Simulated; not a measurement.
Values are calculated unless marked as measured or tabulated.
Problem. The radium ion Ra+, [Rn] 7s1. Code: a radial shooting solver on a logarithmic mesh with Libxc functionals. Model: non-relativistic Kohn-Sham, exchange-only PBE, spin-polarised, spherical densities, point nucleus. Every spin shell is full or empty, so the densities are truly spherical. Functionals are evaluated on that one density, not self-consistently. Rank these orbital-free kinetic functionals by their error against the exact value of the orbitals, and give that value: Thomas-Fermi, von Weizsacker, TF + vW, TF + vW/9, TF + vW/5, APBEK, revAPBEK, Perdew 92, Thakkar, Pearson, LKT, PG1, DePristo-Kress, Ernzerhof.

Solution. Exact: 23092.6 hartree. From best to worst, with 100 (|E| - |E exact|)/|E exact| (equal figures are ties): APBEK +0.06, DePristo-Kress -0.19, revAPBEK +0.19, Ernzerhof -0.45, Perdew 92 -0.64, TF + vW/9 -0.65, Thakkar -0.79, Pearson -0.79, TF + vW/5 +2.40, Thomas-Fermi -4.46, PG1 +11.97, LKT +15.36, TF + vW +29.82, von Weizsacker -65.72.

Time and hardware: the calculation behind this took 0.46 s of wall time on one thread (processor not recorded).
